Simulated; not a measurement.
**Nudged elastic band run: H$_{2}$O$_{2}$SSe**

input.yaml

```yaml
crystal:
  periodic: [false, false, false]
  atoms:
    - { symbol: O, position_ang: [-0.318806, 1.888776, -0.289479] }
    - { symbol: Se, position_ang: [0.983592, 0.749816, -0.708093] }
    - { symbol: O, position_ang: [0.912573, -0.377039, 0.715705] }
    - { symbol: S, position_ang: [-0.427185, -1.3851, 0.85794] }
    - { symbol: H, position_ang: [-1.146155, 1.508058, -0.616815] }
    - { symbol: H, position_ang: [-0.004018, -2.384499, 0.040732] }
basis:
  gaussian: { orbitals: def2-SVP }
hamiltonian:
  xc: pbe0
  dispersion: d4
neb:
  order_check: false
  images: 7
  f_tol: 0.03
  max_iterations: 33
  final_atoms:
    - { symbol: O, position_ang: [-0.70840309, 1.62389698, -0.76185745] }
    - { symbol: Se, position_ang: [0.78550577, 0.65270244, -0.78373509] }
    - { symbol: O, position_ang: [0.55800485, -0.34904654, 0.70951031] }
    - { symbol: S, position_ang: [-0.49175487, -1.67197074, 0.65890052] }
    - { symbol: H, position_ang: [-0.57270053, 2.35239687, -0.13987908] }
    - { symbol: H, position_ang: [0.42934887, -2.60796699, 0.3170508] }
  initial_path:
    images:
      - { positions_ang: [[-0.318806, 1.888776, -0.289479], [0.983592, 0.749816, -0.708093], [0.912573, -0.377039, 0.715705], [-0.427185, -1.3851, 0.85794], [-1.146155, 1.508058, -0.616815], [-0.004018, -2.384499, 0.040732]] }
      - { positions_ang: [[-0.31744617, 1.90599624, -0.40054002], [0.98170276, 0.74897392, -0.72998614], [0.79851897, -0.36273238, 0.69441426], [-0.46189733, -1.44074418, 0.76531359], [-1.09147731, 1.57926891, -0.46503076], [0.09060008, -2.4307505, 0.13581907]] }
      - { positions_ang: [[-0.31608633, 1.92321648, -0.51160105], [0.97981351, 0.74813184, -0.75187927], [0.68446494, -0.34842577, 0.67312351], [-0.49660967, -1.49638836, 0.67268719], [-1.03679962, 1.65047981, -0.31324653], [0.18521817, -2.47700201, 0.23090615]] }
      - { positions_ang: [[-0.3147265, 1.94043672, -0.62266207], [0.97792427, 0.74728975, -0.77377241], [0.57041091, -0.33411915, 0.65183277], [-0.531322, -1.55203253, 0.58006078], [-0.98212193, 1.72169072, -0.16146229], [0.27983625, -2.52325351, 0.32599322]] }
      - { positions_ang: [[-0.31336667, 1.95765697, -0.7337231], [0.97603503, 0.74644767, -0.79566554], [0.45635688, -0.31981253, 0.63054202], [-0.56603434, -1.60767671, 0.48743437], [-0.92744423, 1.79290162, -0.00967805], [0.37445434, -2.56950501, 0.4210803]] }
      - { positions_ang: [[-0.41212577, 1.87421697, -0.74075668], [0.92840271, 0.72301136, -0.79268293], [0.48176887, -0.32712103, 0.65028409], [-0.54746447, -1.62375022, 0.53030091], [-0.83875831, 1.93277543, -0.04222831], [0.38817797, -2.57912051, 0.39507292]] }
      - { positions_ang: [[-0.51088488, 1.79077697, -0.74779027], [0.8807704, 0.69957505, -0.78970032], [0.50718086, -0.33442954, 0.67002616], [-0.5288946, -1.63982373, 0.57316745], [-0.75007238, 2.07264924, -0.07477857], [0.4019016, -2.588736, 0.36906555]] }
      - { positions_ang: [[-0.60964398, 1.70733697, -0.75482386], [0.83313809, 0.67613874, -0.7867177], [0.53259286, -0.34173804, 0.68976823], [-0.51032474, -1.65589724, 0.61603398], [-0.66138646, 2.21252305, -0.10732882], [0.41562524, -2.5983515, 0.34305817]] }
      - { positions_ang: [[-0.70840309, 1.62389698, -0.76185745], [0.78550577, 0.65270244, -0.78373509], [0.55800485, -0.34904654, 0.70951031], [-0.49175487, -1.67197074, 0.65890052], [-0.57270053, 2.35239687, -0.13987908], [0.42934887, -2.60796699, 0.3170508]] }
```

Command:

```bash
$ dft run input.yaml --threads 1 --pin off --max-ram 2048MiB --backend cpu --events-out ev --progress --plain --runs-dir out
```

Output, in part (warnings, iteration lines, the closing report on the highest movable image, with atoms numbered from 0):

```
NEB end point (image 0): max|allowed force component| = 1.244e-2 eV/Å (the criterion of neb.relax_end_points is 1.000e-2)
NEB end point (image 8): max|allowed force component| = 1.118e-2 eV/Å (the criterion of neb.relax_end_points is 1.000e-2)
NEB iter   1: max|band force component| = 1.967e1 eV/Å  barrier→ = 1.9191 eV  barrier← = 1.9192 eV  Δτ_max = 0.1948 Å  (245 SCF iters)
NEB iter   2: max|band force component| = 1.097e0 eV/Å  barrier→ = 0.3723 eV  barrier← = 0.3723 eV  Δτ_max = 0.1054 Å  (243 SCF iters)
NEB iter   3: max|band force component| = 6.905e-1 eV/Å  barrier→ = 0.3452 eV  barrier← = 0.3452 eV  Δτ_max = 0.0637 Å  (219 SCF iters)
NEB iter   4: max|band force component| = 2.315e-1 eV/Å  barrier→ = 0.3455 eV  barrier← = 0.3455 eV  CI = image 4  Δτ_max = 0.0423 Å  (220 SCF iters)
NEB iter   5: max|band force component| = 1.222e-1 eV/Å  barrier→ = 0.3442 eV  barrier← = 0.3442 eV  CI = image 4  Δτ_max = 0.0089 Å  (221 SCF iters)
NEB iter   6: max|band force component| = 6.014e-2 eV/Å  barrier→ = 0.3441 eV  barrier← = 0.3442 eV  CI = image 4  Δτ_max = 0.0023 Å  (192 SCF iters)
NEB iter   7: max|band force component| = 8.854e-3 eV/Å  barrier→ = 0.3441 eV  barrier← = 0.3441 eV  CI = image 4  Δτ_max = 0.0000 Å  (354 SCF iters)
Total energy: -80278.77396439 eV, -2950.1905282839 hartree
Atom 0 at    -0.343414     1.887550    -0.766238 Å, force    -0.000490     0.003093    -0.002190 eV/Å
Atom 1 at     1.019182     0.699290    -0.729502 Å, force     0.002303    -0.000393    -0.002843 eV/Å
Atom 2 at     0.572268    -0.249476     0.744093 Å, force    -0.003986    -0.004102     0.003269 eV/Å
Atom 3 at    -0.566963    -1.499133     0.620794 Å, force     0.002986     0.004052    -0.000059 eV/Å
Atom 4 at    -0.956752     1.633272    -0.061329 Å, force    -0.000969    -0.001670     0.002107 eV/Å
Atom 5 at     0.275679    -2.471491     0.192172 Å, force     0.000156    -0.000980    -0.000285 eV/Å
Dipole moment:    -0.000994    -0.379586    -0.057024 e Å
```

The forces met the threshold. A vibrational analysis at the climbing image gives one clearly imaginary mode, 553i cm⁻¹: a first-order saddle point.

Final band (atoms are numbered from 1 in the order of the input):

| image | path coordinate (Å) | energy (eV) | dihedral H5–O1–Se2–O3 (°) |
| --- | --- | --- | --- |
| 0 | 0.00 | 0.00 | -86 |
| 1 | 0.30 | 0.01 | -84 |
| 2 | 0.59 | 0.08 | -65 |
| 3 | 0.89 | 0.24 | -37 |
| 4 | 1.18 | 0.34 | -5 |
| 5 | 1.48 | 0.24 | 27 |
| 6 | 1.78 | 0.08 | 56 |
| 7 | 2.07 | 0.01 | 75 |
| 8 | 2.37 | 0.00 | 81 |

The run took 7.1 min on 1 thread of Intel(R) Xeon(R) Processor @ 2.50GHz (Skylake/Cascade Lake) (shared host), peak memory 0.2 GiB.
